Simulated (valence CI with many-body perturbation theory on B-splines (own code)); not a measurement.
Results of a calculation; reference values are marked as such.
## Sensitivity of CI+MBPT for Fr⁴⁺

Level of theory: relativistic CI+MBPT: five valence electrons over a frozen Dirac-Fock core [Xe] 4f14 5d10, radial functions for each j: 6 s, 6 p, 5 d, 3 f, 1 g, with the one-electron correlation potential Σ1 (screened to all orders), the two-electron term Σ2, the three-electron term Σ3, Breit, model QED; selected single and double excitations, second order for the rest, scaled by the run's own slope (own B-spline code, finite nucleus).

No measured spectrum was set against this ion. As an estimate, levels hold to about 250 cm⁻¹ or 0.2 % of their energy and the worst to 1 %, as in measured heavy ions of charge 2 to 7; those with d or f electrons hold less well. Among the levels kept, up to 800 cm⁻¹ of a level comes from second order outside the variational space, and about a tenth of that is noise between levels of different J, which matters for small intervals.

The reference run has the lowest level (6s^2 6p1/2^2 6p3/2) J=3/2 and an ionisation energy of 50.9785 eV. Its largest variational space holds 10000 state functions.

Levels are named by their leading jj configuration (3d3/2^4 stands for four electrons in 3d with j = 3/2), which in mixed levels can hold well under half, so a name can repeat and another be missing.

Changed runs:
A. box radius (bohr) 15.75 → 27.59
B. Breit term on → off
C. hole-hole ladder in Σ2 on → off
D. correlating orbitals by l 3 3 3 2 1 → 0 0 0 0 0 (bad on purpose)

Excitation energies of the reference run in cm⁻¹, and shifts in cm⁻¹:

```csv
Level,Reference,A,B,C,D
(6s^2 6p1/2 6p3/2^2) J=3/2,38270,-0.4,+473,-29,-244
(6s^2 6p1/2 6p3/2^2) J=5/2,45704,-0.4,+487,-25,+188
(6s^2 6p1/2 6p3/2^2) J=1/2,56612,-0.3,+485,-13,+709
(6s^2 6p3/2^3) J=3/2,96080,-0.8,+978,-34,+372
(6s^2 6p1/2^2 6d3/2) J=3/2,140145,-1.3,+176,-37,+213
(6s 6p1/2^2 6p3/2^2) J=5/2,142784,-1.6,+237,-77,-436
(6s^2 6p1/2^2 6d5/2) J=5/2,156125,-1.2,+264,-55,+401
(5f5/2 6s^2 6p1/2^2) J=5/2,159367,-0.5,+560,-28,+1061
(6s^2 6p1/2^2 7s) J=1/2,160389,-1.4,+104,-30,+65
(5f7/2 6s^2 6p1/2^2) J=7/2,164066,-0.6,+624,-21,+1114
(6s 6p1/2^2 6p3/2^2) J=3/2,165297,-1.7,+375,-80,+102
(6s 6p1/2^2 6p3/2^2) J=1/2,167144,-1.5,+286,-87,+339
Ionisation energy (eV),50.9785,-0.00022,+0.0177,-0.0063,-0.0869
```

Time and hardware: 5 timed runs behind this took 71 s to 2.1 min of wall time each (median 1.9 min), on one thread of Arm Neoverse V2. The hosts were shared, so the times are rough.
